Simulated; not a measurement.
Reactions of `FCc1ccccc1`.

Calculated with an electronic-structure code (gas phase, PBE0-D4/def2-TZVP geometries, no zero-point term in ΔE). CCSD(T)/CBS is the MP2 limit (def2-TZVPP, def2-QZVPP) plus CCSD(T) − MP2 in def2-TZVPP, frozen cores. This one scheme is used for every species. Functionals use def2-TZVPP. B3LYP here is the variant with VWN-RPA as its local correlation; programs differ in this. Each species was taken in one conformer, which may not be the lowest.

```
                                          reaction  ωB97X-V (kJ/mol)  B3LYP-D4 (kJ/mol)  HF/CBS(def2) (kJ/mol)  PBE0-D4 (kJ/mol)  CCSD(T)/CBS(def2) (kJ/mol)
`FCc1ccccc1` + `[SiH3]CS` → `FCSC[SiH3]` + benzene                 7                  5                     13                 6                           6
           `FCc1ccccc1` + H₂O → `OCc1ccccc1` + H–F                 4                  4                     11                 0                          -1
           `FCc1ccccc1` + CH₄ → `CCc1ccccc1` + H–F               -29                -28                    -19               -36                         -45
  `FCc1ccccc1` + H–F → `Fc1ccccc1` + fluoromethane                35                 35                     25                41                          52
`FCc1ccccc1` + `NN` → `NNc1ccccc1` + fluoromethane                 0                 -5                      7                -5                           5
        `FCc1ccccc1` + ethanol → `CCOCF` + benzene                -1                  0                     -9                 4                           4
```

Largest T1 diagnostic: 0.012, for `FCSC[SiH3]`.

Wall-clock times of runs on species here (2 to 18 atoms): PBE0-D4/def2-TZVPP single point (15 runs), 0.15 to 12 s each on 2 to 4 threads, plus one NVIDIA H100 GPU for 2 of the runs; PBE0-D4/def2-TZVP vibrational analysis (12 runs), 0.8 s to 10 min each on 2 to 4 threads, plus one NVIDIA H100 GPU for one of the runs. They ran on various AMD EPYC, Arm Neoverse and Intel Xeon processors (where recorded). Some hosts and some GPUs were shared with other jobs. The program was a development build.
